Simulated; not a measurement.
C₂H₁₀AlNSi, SMILES `[CH3][AlH][NH]C[SiH3]`. Total charge 0; spin multiplicity 1.

Z-matrix (Å, degrees):
```
C
Al 1 1.949
H 1 1.095 2 111.0
H 1 1.093 2 112.6 3 -120.7
H 1 1.095 2 111.1 3 118.3
N 2 1.776 1 119.6 3 119.7
H 2 1.588 1 125.0 3 -60.1
C 6 1.455 2 128.2 1 -177.7
H 6 1.010 2 120.0 1 -0.8
Si 8 1.887 6 111.2 2 115.2
H 8 1.095 6 109.2 2 -4.2
H 8 1.099 6 112.1 2 -120.9
H 10 1.490 8 108.9 6 55.1
H 10 1.491 8 112.2 6 175.3
H 10 1.488 8 109.7 6 -63.3
```

**Question.** What are the harmonic wavenumbers in cm⁻¹ at PBE0-D4/def2-TZVP (finite differences of forces, unscaled)? (Best estimate.)

**Answer.** The program gave: 52, 67, 81, 115, 173, 230, 268, 427, 500, 537, 563, 589, 661, 667, 712, 750, 785, 859, 922, 939, 945, 1135, 1173, 1222, 1263, 1403, 1441, 1444, 1456, 1916, 2203, 2209, 2221, 3003, 3037, 3071, 3111, 3127, 3589.

**Question.** Is this a minimum?

**Answer.** Yes, all 39 modes are real.

**Question.** Give the ideal-gas thermochemistry at 298.15 K and 1 bar (rigid rotor, harmonic oscillator; point group C1, symmetry number 1).

**Answer.** Zero-point energy 292.3 kJ/mol; H(298) − E = 319.5 kJ/mol; entropy 397.4 J/(mol·K), of which translation 166.7, rotation 116.7, vibration 114.1; G(298) − E = 201.0 kJ/mol. Modes under 100 cm⁻¹ are hindered rotations or soft bends, so the harmonic entropy is rough.

**Question.** And at 400, 500, 600, 800 and 1000 K?

**Answer.** 
```json
{"T (K)": "400", "H − E (kJ/mol)": "335.8", "S (J/mol/K)": "444.2", "G − E (kJ/mol)": "158.1"}
{"T (K)": "500", "H − E (kJ/mol)": "354.5", "S (J/mol/K)": "486.0", "G − E (kJ/mol)": "111.6"}
{"T (K)": "600", "H − E (kJ/mol)": "375.6", "S (J/mol/K)": "524.3", "G − E (kJ/mol)": "61.0"}
{"T (K)": "800", "H − E (kJ/mol)": "423.0", "S (J/mol/K)": "592.2", "G − E (kJ/mol)": "-50.8"}
{"T (K)": "1000", "H − E (kJ/mol)": "475.7", "S (J/mol/K)": "651.0", "G − E (kJ/mol)": "-175.3"}
```

**Question.** Rotational constants (cm⁻¹)?

**Answer.** 0.2947, 0.03554, 0.03436.

Wall-clock times of runs on this molecule (15 atoms): PBE0-D4/def2-TZVP relaxation, 34 s; PBE0-D4/def2-TZVP vibrational analysis, 2.4 min. They ran on 4 threads of Intel Xeon 6975P-C. The hosts were shared with other jobs. The program was a development build.
